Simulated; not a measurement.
All-electron atom: K2+ in [Ne] 3s2 3p5. Calculated with a radial shooting solver on a logarithmic mesh with Libxc functionals: Dirac Kohn-Sham, PBE, spin-unpolarised, spherical densities, finite nucleus; open shells are shared between the two j in proportion to 2j + 1; Fermi nuclear charge, rms radius 3.4349 fm.

Normalised radial functions P(r) = r R(r) (large component), r in bohr:

```
   r/bohr * 2s1/2 (the largest magnitude, 1.68, reaches the edge; | marks zero)
 0.006798                             |    *
 0.008642                             |     *
  0.01099                             |      *
  0.01385                             |       *
  0.01761                             |        *
  0.02239                             |          *
  0.02824                             |           *
   0.0359                             |            *
  0.04527                             |            *
  0.05755                             |           *
  0.07316                             |        *
  0.09226                             |    *
   0.1173                           * |
   0.1491                   *         |
    0.188           *                 |
    0.239     *                       |
   0.3015  *                          |
   0.3832   *                         |
   0.4872        *                    |
   0.6144               *             |
    0.781                      *      |
    0.985                          *  |
    1.252                            *|
    1.592                             *
    2.007                             *
    2.552                             *
    3.244                             *
    4.091                             *
```

2s1/2: eigenvalue -376.69 eV, 1 radial node at r = 0.110 bohr, <r> = 0.387 bohr, 90 % of the charge inside 0.604 bohr.

Run time: the calculation behind this took 0.06 s (wall time) on one thread (processor not recorded).
